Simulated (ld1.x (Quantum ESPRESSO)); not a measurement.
# Pseudopotential generation for Cl: ultrasoft, PBE, scalar-relativistic.

| Quantity | Value |
| --- | --- |
| Element | Cl |
| Generator | ld1.x (Quantum ESPRESSO) 7.5 |
| Type | ultrasoft |
| Functional | PBE |
| Relativity | scalar-relativistic |
| Frozen core | [Ne] |
| Valence charge | 7 |
| Reference configuration | 3s2 3p4 (charge +1) |
| Partial waves | 3s (bound): rcut 0.70, rcutus 0.95 bohr; 3s channel at 0.25 Ry: rcut 0.70, rcutus 0.95 bohr; 3p (bound): rcut 0.50, rcutus 0.55 bohr; 3p channel at 2.55 Ry: rcut 0.50, rcutus 0.55 bohr; 3d channel at 0.05 Ry: rcut 0.75, rcutus 0.80 bohr |
| Local potential | all-electron potential smoothed inside 0.75 bohr (lloc = -1) |
| Core correction | Bessel-smoothed model core inside 0.55 bohr |
| Augmentation charge | PSQ, radius 0.55 bohr |

All-electron outer shells of the reference configuration (PBE, scalar-relativistic, ld1.x):

```
shell  level (eV)  outermost node (bohr)  outermost maximum (bohr)
   3s      -32.09                   0.55                      1.27
   3p      -19.43                   0.53                      1.39
```

**Question.** Is a potential produced?

**Answer.** No. ld1.x (Quantum ESPRESSO) 7.5 stopped with "compute_chi: chi too large beyond r_c": the function χ = (ε − T − V_loc)φ does not vanish beyond the cutoff radius.

The calculation behind this lasted 0.07 s of wall time on one thread (processor not recorded).
